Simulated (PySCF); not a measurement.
Molecule: `[Cl][Zn-2]([Cl])([Cl])[Cl]`, [Cl₄Zn]2-.

Structure with atom numbers: `[Cl:1][Zn-2:2]([Cl:3])([Cl:4])[Cl:5]`.

Geometry PBE0-D3(BJ)/def2-SVP throughout; GIAO in PySCF 2.14, gas phase, one conformer, non-relativistic; equivalent atoms averaged; functional PBE0.

Q: How do the absolute shieldings σ depend on the basis set? (ppm; last column core-seconds on shared hosts with different chips, so compare them loosely)

A: 
| basis set | functions | Cl1/Cl3/Cl4/Cl5 | Zn2 | core-s |
| --- | --- | --- | --- | --- |
| 6-31G | 79 | 1051.0 | 2007.2 | 12 |
| pcSseg-0 | 79 | 1135.1 | 1890.2 | 6 |
| def2-SVP | 103 | 1099.6 | 1884.0 | 12 |
| 6-31G* | 106 | 1050.6 | 1998.5 | 16 |
| cc-pVDZ | 115 | 1028.7 | 1627.0 | 19 |
| pcSseg-1 | 141 | 1068.6 | 1645.5 | 12 |
| aug-cc-pVDZ | 167 | 1047.8 | 1576.2 | 22 |
| def2-TZVP | 196 | 1027.6 | 1609.8 | 32 |
| cc-pVTZ | 204 | 1026.3 | 1605.8 | 29 |
| pcSseg-2 | 245 | 1045.0 | 1596.8 | 28 |

Q: Which nucleus moves most, in ppm?

A: Zn2 (Zn bonded to 4 Cl): from 1576.2 ppm with aug-cc-pVDZ to 2007.2 ppm with 6-31G. The smallest spread is 108.8 ppm, at Cl1/Cl3/Cl4/Cl5.

Q: Taking the largest basis, pcSseg-2 (245 functions), as the yardstick, rank the others by their worst heavy-atom deviation.

A: def2-TZVP 17.4 ppm (196 functions), cc-pVTZ 18.7 ppm (204 functions), aug-cc-pVDZ 20.6 ppm (167 functions), cc-pVDZ 30.2 ppm (115 functions), pcSseg-1 48.7 ppm (141 functions), def2-SVP 287.2 ppm (103 functions), pcSseg-0 293.4 ppm (79 functions), 6-31G* 401.7 ppm (106 functions), 6-31G 410.3 ppm (79 functions).

A small basis that lands close on one nucleus may do so by chance; judge by the trend and by all nuclei.

Hardware for the timed runs behind this: one thread of Arm Neoverse V1 (where recorded). Some machines were shared with other jobs.
